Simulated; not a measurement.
Reactions of `C=[C]([AlH2])BO`.

Gas-phase electronic energies from the program, PBE0-D4/def2-TZVP geometries. CCSD(T)/CBS adds triple-zeta CCSD(T) − MP2 to the extrapolated MP2 energy (def2 sets, frozen cores). This one scheme is used for every species. Elements past krypton have def2 core potentials. For Te outer-core shells are correlated without core-valence functions, which leaves a few kJ/mol of doubt a bond. Each species was taken in one conformer, which may not be the lowest.

Question: Order these by ΔE at CCSD(T)/CBS, lowest first. (An estimate is asked.)
A. `C=[C]([AlH2])BO` + `FB[SiH3]` → `OBB(F)[SiH3]` + `C=[CH][AlH2]`
B. `C=[C]([AlH2])BO` + NH₃ → `C=[C](N)[AlH2]` + `BO`
C. `C=[C]([AlH2])BO` + H₂Te → `OB[TeH]` + `C=[CH][AlH2]`
D. `C=[C]([AlH2])BO` + `[NH2][AlH2]` → `OB[NH][AlH2]` + `C=[CH][AlH2]`
E. `C=[C]([AlH2])BO` + CH₃SH → `C=[C]([AlH2])SC` + `BO`
F. `C=[C]([AlH2])BO` + NH₃ → `NBO` + `C=[CH][AlH2]`

Answer: F (-98.5 kJ/mol), D (-87.0 kJ/mol), C (-35.6 kJ/mol), E (+39.6 kJ/mol), A (+48.1 kJ/mol), B (+65.8 kJ/mol).

Largest T1 diagnostic: 0.015, for `OBB(F)[SiH3]`.

Wall-clock times of runs on species here: PBE0-D4/def2-TZVP vibrational analysis (13 runs), 1.5 s to 3.4 min each. They ran on 2 to 4 threads of various AMD EPYC, Arm Neoverse and Intel Xeon processors (where recorded). Some shared hosts; development build.
